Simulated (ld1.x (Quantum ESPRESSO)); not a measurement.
## U: one change to a TM potential, before and after

U, norm-conserving Troullier–Martins (Kleinman–Bylander form), made with ld1.x (Quantum ESPRESSO) 7.5 (PBE, scalar-relativistic). Core [Xe] 4f14 5d10 6s2, reference 5f2.5 6p6 6d1.5 7s2 7p0. Waves: 7s (bound): rc 3.15 bohr; 6d (bound): rc 3.35 bohr; 5f (bound): rc 1.50 bohr; 6p (bound): rc 2.60 bohr. Local part: the p channel. Core correction: a·sin(br)/r model core, default radius (core density twice the valence density).

All-electron outer shells of the reference configuration (PBE, scalar-relativistic, ld1.x):

```csv
shell,level (eV),outermost node (bohr),outermost maximum (bohr)
5d,-101.06,0.43,0.79
6s,-49.23,0.78,1.34
6p,-24.27,0.89,1.61
5f,-4.80,0.44,1.05
7s,-4.42,1.74,3.42
6d,-2.71,1.07,2.35
7p,-1.19,2.19,4.85
```

Change: core correction none.

Cutoffs: the cutoffs (Ry, on a coarse ladder) from which the occupation-weighted sum of valence levels, in a spherical-Bessel basis at the reference potential, stays within 10 and 1 mRy of its value at 400 Ry; they do not see the model core or the augmentation charge, which bear on the density cutoff. Errors are all-electron minus pseudo energies relative to the spin-unpolarised reference configuration.

Predict the effect on cutoff, ghosts and configuration errors.

The potential gets neither clearly harder nor softer (100 Ry and 120 Ry → 100 Ry and 120 Ry); both files keep a bound ghost (s); of the 6 tests that both files solve, the error grows in 0 and shrinks in 6 by more than 15 % and 0.3 meV (median size 83.0 → 66.7 meV). The default core radius of the base comes out at 1.23 bohr.

```tsv
quantity	base	changed
cutoff, loose	100 Ry	100 Ry
cutoff, tight	120 Ry	120 Ry
bound ghosts	s	s
tests counted (converged, no solver errors)	6 of 7	6 of 7
error for 5f3 6p6 6d1 7s2 7p0, meV [ΔE -0.80 eV]	-58	-43
error for 5f3 6p6 6d1 7s1 7p0, meV [ΔE 5.91 eV]	-89	-70
error for 5f3 6p6 6d1 7s0 7p0, meV [ΔE 17.96 eV]	-168	-130
error for 5f3 6p6 6d1.5 7s1.5 7p0, meV [ΔE 0.17 eV]	-77	-64
error for 5f4 6p6 6d0 7s1 7p0, meV [ΔE 5.30 eV]	-384	-267
error for 5f3 6p6 6d1 7s1.5 7p0, meV [ΔE 1.92 eV]	-68	-52
s: phases at 3.66 bohr within 0.05 rad from the reference energy up to (Ry; the scan ends near 5)	1.9	1.9
p: phases at 3.66 bohr within 0.05 rad from the reference energy up to (Ry; the scan ends near 5)	-0.1	-0.1
d: phases at 3.66 bohr within 0.05 rad from the reference energy up to (Ry; the scan ends near 5)	1.3	1.3
f: phases at 3.66 bohr within 0.05 rad from the reference energy up to (Ry; the scan ends near 5)	3.8	3.8
```

Base: Tests not counted: 5f2 6p6 6d1 7s2 7p0 (solver errors, printed error -101 eV). Changed file: Tests not counted: 5f2 6p6 6d1 7s2 7p0 (solver errors, printed error -100 eV). A true bound ghost makes a file unfit for plane-wave use even where its test errors are small: the radial tests pick states by their node count and pass the ghost by. Where a test does run into it, the solver fails or the error is huge.

The phases are scanned on a grid, which can step over a narrow ghost, so a range of agreement may be shorter than given.

Timing: of two timed runs behind this, the shorter took 2.3 s of wall time and the longer 2.8 s, on one thread (processor not recorded).
